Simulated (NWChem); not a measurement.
|  | SMILES | formula | geometry optimised at |
|---|---|---|---|
| A | [NH2][Zr]([Cl])([Cl])[Cl] | ZrNH2Cl3 | PBE0/def2-SVP |
| B | C[S][AlH2] | CH5AlS | PBE0/def2-SVP |
| C | O[SiH2][SiH2]F | Si2H5OF | B3LYP/6-31G* (spherical d) |
| D | [NH]=[Mo]([Cl])([Br])=[NH] | MoN2H2BrCl | PBE0/def2-SVP |

Rank by dipole moment, lowest first, as NWChem gives it at SCAN/def2-SVP; def2 core potentials past Kr. Flexible species stand in one conformer each, which need not be the lowest.

C (0.37 D), B (1.57 D), A (3.16 D), D (3.44 D)
